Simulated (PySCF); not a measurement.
Species: cyclo[16]carbon `C1#CC#CC#CC#CC#CC#CC#CC#C1`, charge 0, multiplicity 1, gas phase. Level: CAM-B3LYP-D3(BJ)/def2-SVP (PySCF). The ring alternates in both bond lengths and bond angles, which makes it C8h, close to D8h. The geometry had no frequency check at the DFT level, so a distortion to lower symmetry isn't ruled out. 1 Ha = 27.2114 eV.

| state (all at the geometry of the parent) | total energy (Ha) |
|---|---|
| parent, N electrons | -608.34243 |
| N − 1 electrons | -608.04558 |
| N + 1 electrons | -608.41751 |

The lowest singlet excitation (Tamm–Dancoff, same level and geometry) is 1.92 eV; the HOMO lies at -7.44 eV against the vacuum level. Excitations are Tamm–Dancoff values on a coarser integration grid. The basis has no diffuse functions, so Rydberg states are missing or too high.

Problem. Work out the vertical ionisation energy, the vertical electron affinity and the fundamental gap. How much is the lowest singlet exciton bound, and how far is −ε(HOMO) from the ionisation energy?

Solution. IE = E(N − 1) − E(N) = 0.29685 Ha = 8.08 eV. EA = E(N) − E(N + 1) = 0.07508 Ha = 2.04 eV. Both are measured against an electron at rest far away. Fundamental gap IE − EA = 6.04 eV. The basis has no diffuse functions, which puts the anion too high, so the affinity is too small and the gap too large. Exciton binding = fundamental gap − S1 = 6.04 − 1.92 = 4.12 eV for the lone molecule; screening in a film lowers it. IE − (−ε(HOMO)) = 8.08 − 7.44 = 0.64 eV, which is zero for the exact functional.
